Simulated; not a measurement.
Computed with an electronic-structure code on PBE0-D4/def2-TZVP structures; ΔE is electronic, products minus reactants. CBS: MP2 limit from def2 TZ/QZ plus the TZ coupled-cluster correction, frozen cores. This one scheme is used for every species. DFT in def2-TZVPP. One conformer a species, not always the lowest.

Consider the formal exchange of groups at a B–C bond: `CSC(=N)BO` + fluoromethane → `OBCF` + `CSC=N`.

**Question.** Is it downhill or uphill in electronic energy at CCSD(T)/CBS, and by how much? (An estimate is asked.)

**Answer.** The program gave: Uphill: ΔE = +0.17 eV.

**Question.** What do these levels give: PBE-D4, B97M-V, B2PLYP, LC-ωPBE, RPA@PBE/def2-TZVPP, MP2/def2-TZVPP? (An estimate is asked.)

**Answer.** Computed: PBE-D4 0.19, B97M-V 0.13, B2PLYP 0.13, LC-ωPBE 0.08, RPA@PBE/def2-TZVPP 0.20, MP2/def2-TZVPP 0.19 eV.

Largest T1 diagnostic among the species: 0.015.

The D4 term adds +0.06 eV with B3LYP and +0.03 eV with PBE0; it sums over pairs of atoms, weighted by their polarisabilities, and B3LYP, whose exchange is more repulsive, gets the larger term. From PBE to PBE0 (25 % exact exchange), in def2-TZVPP and without D4, ΔE moves by −0.03 eV.

B3LYP here is the variant with VWN-RPA as its local correlation; programs differ in this.

Wall times of runs on species here (5 to 12 atoms): PBE-D4/def2-TZVPP single point (4 runs), 0.7 to 2.9 s each; PBE0-D4/def2-TZVP vibrational analysis (4 runs), 7.5 s to 3.8 min each. They ran on 2 to 4 threads of various Arm Neoverse and Intel Xeon processors (where recorded). Some hosts were shared with other jobs. The program was a development build.
